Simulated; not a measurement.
Geometry optimisation, RKS revPBE-D4/6-31G*.

The input (input.yaml):

```yaml
crystal:
  periodic: [false, false, false]
  atoms:
    - { symbol: O, position_ang: [0.3435, -0.5228, 2.7573] }
    - { symbol: C, position_ang: [0.2956, -0.1839, 1.4025] }
    - { symbol: C, position_ang: [-0.8093, -0.205, 0.5823] }
    - { symbol: Cl, position_ang: [-2.2363, -0.6424, 1.2911] }
    - { symbol: O, position_ang: [-0.7996, 0.0746, -0.765] }
    - { symbol: C, position_ang: [0.4254, 0.4492, -1.3645] }
    - { symbol: O, position_ang: [0.2197, 0.7212, -2.7288] }
    - { symbol: H, position_ang: [-0.5846, -0.6793, 2.9922] }
    - { symbol: H, position_ang: [0.09801, 0.29509, 0.24349] }
    - { symbol: H, position_ang: [0.8422, 1.3402, -0.8843] }
    - { symbol: H, position_ang: [1.1399, -0.386, -1.2802] }
    - { symbol: H, position_ang: [-0.0684, -0.1152, -3.1103] }
basis:
  gaussian: { orbitals: "6-31G*" }
hamiltonian:
  xc: revpbe
  dispersion: d4
relax:
  f_tol: 0.02
  max_steps: 50
```

Command:

```bash
$ dft run input.yaml --threads 2 --pin off --max-ram 3072MiB --backend cpu --events-out ev --progress --plain --runs-dir out
```

**Question.** Where does it end, and by what steps?

**Answer.** The run converged. After 29 steps the energy has fallen by 6.939 eV; H9 moved furthest, 1.97 Å. Parted: C3–H9.

```
step  energy less start (eV)  largest force component (eV/Å)  accepted
   0                  0.0000                           7.739       yes
   2                 -3.7112                           4.065       yes
   4                 -5.6692                           2.080       yes
   6                 -6.5354                           0.733       yes
   8                 -6.7126                           0.204       yes
  10                 -6.7306                           0.081       yes
  12                 -6.7342                           0.572        no
  14                 -6.7511                           0.099       yes
  16                 -6.7848                           0.352       yes
  18                 -6.8370                           0.359       yes
  20                 -6.8752                           0.267       yes
  22                 -6.9093                           0.176       yes
  24                 -6.9303                           0.158       yes
  26                 -6.9367                           0.112       yes
  28                 -6.9378                           0.037       yes
  29                 -6.9385                           0.018       yes
```

```xyz
12
Properties=species:S:1:pos:R:3
O -0.197 -0.644 2.776
C 0.115 0.159 1.719
C -0.468 0.169 0.500
Cl -1.788 -1.029 0.175
O -0.190 1.053 -0.480
C 0.484 0.476 -1.657
O -0.407 0.075 -2.650
H -0.940 -1.225 2.496
H 0.918 0.866 1.939
H 1.073 1.307 -2.071
H 1.138 -0.339 -1.289
H -0.871 -0.724 -2.322
```

Whether the end is a true minimum wasn't checked by a vibrational analysis.

Time of the run: 3.6 min on 2 threads of AMD EPYC 7571 (shared host), peak memory 0.2 GiB.
